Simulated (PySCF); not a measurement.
Structure problem from calculated spectra and properties.

Formula: C2HBrF4.

| Quantity | Value |
| --- | --- |
| Couplings | largest of the computed one-bond spin–spin couplings (means over like bonds): 19F–13C -348.0 (×3), 19F–13C -336.4, 13C–1H +190.7, 13C–13C +82.3 Hz [B3LYP/pcJ-1 (pcSseg-1 on Br)] |
| UV, first state | lowest singlet excitation: 6.10 eV (203 nm, f = 0.001) [TDDFT B3LYP/def2-SVPD] |
| Valence photoelectron | vertical ionisation energy: 11.46 eV [ΔSCF B3LYP/def2-SVPD] |
| Rotational structure | rotational constants A, B, C: 3.084, 1.162, 1.000 GHz [PBE0-D3(BJ)/def2-SVP] |
| UV, strongest line | among the 10 lowest singlet transitions: S10 at 9.01 eV (138 nm, f = 0.071) [TDDFT B3LYP/def2-SVPD] |
| Triplet | lowest triplet excitation (Tamm–Dancoff): 5.42 eV [TDA B3LYP/def2-SVPD] |
| 1H NMR | chemical shifts (computed TMS as zero) by class: 6.19 (1 H) ppm [GIAO PBE0/pcSseg-1] |
| XPS | C1s 295.5, C1s 299.1, F1s 694.1, F1s 694.7 (×3) eV [ΔSCF SCAN, pcX-2 on the ionised atom, pcseg-1 elsewhere, spin-free X2C] |
| 13C NMR | chemical shifts (computed TMS as zero) by class: 125.8 (1 C), 101.3 (1 C) ppm [GIAO PBE0/pcSseg-1] |

Gas-phase values; electronic properties from PySCF, density fitting. Levels stand in brackets. Geometry: PBE0-D3(BJ)/def2-SVP; no solvent, vibrations or thermal averaging. The calculation (core ionisation apart) is non-relativistic and has no spin–orbit coupling, an omission that weighs most on bromine. Each NMR value is the plain mean over a class of atoms that symmetry, rotation or inversion makes alike.

Question: What is the compound? Reason from the data.

Answer: Numbering: `[F:1][C@H:2]([Br:3])[C:4]([F:5])([F:6])[F:7]`. Its formula, C2HBrF4, gives 0 degrees of unsaturation, so no ring and no π bond. 2 carbons fall into 2 classes; from least to most shielded: CF3 carbon [C4] (125.8 ppm), sp3 C–F carbon [C2] (101.3 ppm). The one hydrogen (6.19 ppm): methine hydrogen. The couplings run between: -348.0 Hz, fluorine of a CF3 group [F5] and CF3 carbon [C4] (with 2 like pairs); -336.4 Hz, alkyl fluorine [F1] and sp3 C–F carbon [C2]; +190.7 Hz, sp3 C–F carbon [C2] and its hydrogen; +82.3 Hz, sp3 C–F carbon [C2] and CF3 carbon [C4]. The core levels belong to: C1s 295.5 eV, sp3 C–F carbon [C2]; C1s 299.1 eV, CF3 carbon [C4]; F1s 694.1 eV, alkyl fluorine [F1]; F1s 694.7 eV, fluorine of a CF3 group [F5/F6/F7]. One atom of each topological class was ionised and stands for its class. No core level of Br was computed. S1 is mainly HOMO→LUMO (weight 0.99); the largest Löwdin shares of the orbital it empties are 0.82 on the alkyl bromine and 0.10 on the sp3 C–F carbon, of the orbital it fills 0.59 on the alkyl bromine, 0.28 on the sp3 C–F carbon and 0.04 on the alkyl fluorine. The optimised geometry has point group C1 and is an asymmetric top. Structure: `F[C@H](Br)C(F)(F)F` (2-bromo-1,1,1,2-tetrafluoroethane). The assignments are read from this structure; whether some other isomer fits the data as well wasn't checked. The mirror image fits equally. NMR values of atoms bound to Br lack the spin–orbit term that these neighbours bring.

Shape of the structure used: `[F:1][C@H:2]([Br:3])[C:4]([F:5])([F:6])[F:7]`: F1–C2–C4–F5 61°.

Timing: 5 timed runs behind this (inputs of 8 atoms) took 22 s to 2.4 min of wall time each (median 84 s), on one thread (processor not recorded). Of these: PBE0/pcSseg-1 NMR shielding, 22 s; PBE0-D3(BJ)/def2-SVP geometry optimisation, 84 s; TDDFT B3LYP/def2-SVPD, 2.4 min. The times give a sense of scale, and aren't a controlled comparison.
